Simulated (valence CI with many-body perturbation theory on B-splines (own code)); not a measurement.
Values are calculated unless marked as measured or tabulated.
# Og¹³⁺: magnetic and hyperfine properties of the levels

Level of theory: relativistic CI+MBPT: five valence electrons over a frozen Dirac-Fock core [Rn] 5f14, radial functions for each j: 7 s, 7 p, 8 d, 6 f, 4 g, 1 h, with the one-electron correlation potential Σ1, the two-electron term Σ2, the three-electron term Σ3, Breit, model QED; selected CI, second order for the rest (own B-spline code, finite nucleus).

No measured levels were compared; by estimate terms of the open shell hold to 2 to 4 % of their energy, and close levels can change places. Core correlation moves these levels by up to 19000 cm⁻¹, and in measured spectra 5 to 20 % of such shifts remained as error; rates that hang on mixing are uncertain with them. Among the levels kept, up to 490 cm⁻¹ of a level comes from second order outside the variational space, and about a tenth of that is noise between levels of different J, which matters for small intervals. Only levels of the ground parity were solved; by the run's estimate the other parity begins above the list, which can be wrong where configurations are misplaced. The start configuration was taken from a lighter ion of the sequence.

A/g_I is the dipole constant over the nuclear g factor μ/I (μ in nuclear magnetons, uniformly magnetised nucleus), B/Q the quadrupole constant per barn. Both hold the static response of the core; the bare values leave it out. Large factors of s and p1/2 electrons are usually good to 5 to 10 %; those of open d and f shells near neutrality can be off by tens of per cent, and small factors of p3/2, d and f electrons come from cancelling terms and can be off by a factor of two or in sign, in half-filled shells by more. B is blank for J = 1/2, where it vanishes, and for nearly pure S terms. Energies count from the lowest level.

Levels are named by their leading jj configuration (3d3/2^4 stands for four electrons in 3d with j = 3/2), which in mixed levels can hold well under half, so a name can repeat and another be missing. Letters in brackets count levels of one name in rising energy.

```csv
Level,E (cm⁻¹),g,A/g_I (MHz),A/g_I bare,B/Q (MHz/b),B/Q bare
(6d3/2^4 6d5/2) J=5/2,0.0,1.313,-3070,2650,6560,4660
(6d3/2^3 6d5/2^2) J=5/2 [a],54313,1.346,-3050,1110,2290,1410
(6d3/2^3 6d5/2^2) J=7/2 [a],68627,1.175,49.8,3110,8780,7530
(6d3/2^3 6d5/2^2) J=3/2 [a],70122,1.175,-427,4790,6320,5320
(6d3/2^3 6d5/2^2) J=11/2,72763,1.113,690,4420,-1640,-2530
(6d3/2^3 6d5/2^2) J=9/2,76950,1.144,224,3820,8100,6710
(6d3/2^3 6d5/2^2) J=5/2 [b],79460,1.138,-147,3680,-340,-11.1
(6d3/2^3 6d5/2^2) J=1/2,82222,1.776,264,6760,,
(6d3/2^3 6d5/2^2) J=7/2 [b],85831,1.072,967,4670,-9380,-8130
(6d3/2^3 6d5/2^2) J=3/2 [b],103190,0.795,5230,7450,-8530,-7310
(6d3/2^2 6d5/2^3) J=5/2 [a],122590,1.313,-1720,815,292,137
(6d3/2^2 6d5/2^3) J=7/2 [a],132320,1.220,-794,2690,232,264
(6d3/2^2 6d5/2^3) J=11/2,135480,1.095,1340,4350,-19.5,-94.5
(6d3/2^2 6d5/2^3) J=9/2 [a],136440,1.150,814,4020,-738,-608
(6d3/2^2 6d5/2^3) J=1/2 [a],138460,0.494,11800,14900,,
(6d3/2^2 6d5/2^3) J=3/2 [a],142320,1.169,459,4080,20.8,-169
(6d3/2^2 6d5/2^3) J=5/2 [b],142940,1.011,2220,4950,-1170,-831
(6d3/2^2 6d5/2^3) J=13/2,143220,1.076,1480,4670,-107,-144
(6d3/2^2 6d5/2^3) J=9/2 [b],151910,1.113,1010,4240,430,445
(6d3/2^2 6d5/2^3) J=7/2 [b],152380,0.996,2550,5730,185,285
(6d3/2^2 6d5/2^3) J=5/2 [c],154100,1.054,2510,5410,846,582
(6d3/2^2 6d5/2^3) J=3/2 [b],155450,0.866,4160,6720,725,646
(6d3/2^2 6d5/2^3) J=1/2 [b],160990,1.779,-6730,-578,,
(6d3/2^2 6d5/2^3) J=7/2 [c],162680,1.042,1820,5190,-966,-845
(6d3/2^2 6d5/2^3) J=9/2 [c],172500,1.107,1350,4520,1790,1890
(6d3/2^4 7s) J=1/2,184680,2.390,648000,610000,,
(6d3/2^2 6d5/2^3) J=3/2 [c],186410,1.189,-1880,1850,-1680,-1340
(6d3/2^2 6d5/2^3) J=5/2 [d],190980,1.213,-397,3660,1110,1270
(6d3/2 6d5/2^4) J=5/2 [a],203480,1.217,543,2110,-2160,-1460
(6d3/2 6d5/2^4) J=7/2 [a],213190,1.189,-5.07,3410,-9610,-8290
(6d3/2 6d5/2^4) J=3/2 [a],215080,1.002,4270,5410,-6830,-5890
(6d3/2 6d5/2^4) J=11/2,217690,1.077,1670,4570,1530,2450
(6d3/2 6d5/2^4) J=9/2,223370,1.119,1690,4570,-9220,-7810
(6d3/2 6d5/2^4) J=5/2 [b],228080,1.119,1030,4160,1100,804
(6d3/2 6d5/2^4) J=7/2 [b],230580,1.015,3010,5380,10700,9190
(6d3/2 6d5/2^4) J=1/2,237850,1.285,6860,3130,,
(6d3/2^3 6d5/2 7s) J=3/2 [a],238420,1.757,196000,184000,2050,1450
(6d3/2^3 6d5/2 7s) J=1/2,255430,1.214,-175000,-164000,,
(6d3/2^3 6d5/2 7s) J=5/2 [a],255450,1.414,98400,95000,8370,6900
(6d3/2 6d5/2^4) J=3/2 [b],257230,0.865,4760,8140,10100,8950
```

The calculation behind this took 7.7 min of wall time on one thread of Intel Xeon 6975P-C (Granite Rapids). The host was shared with other jobs, which can slow a run.
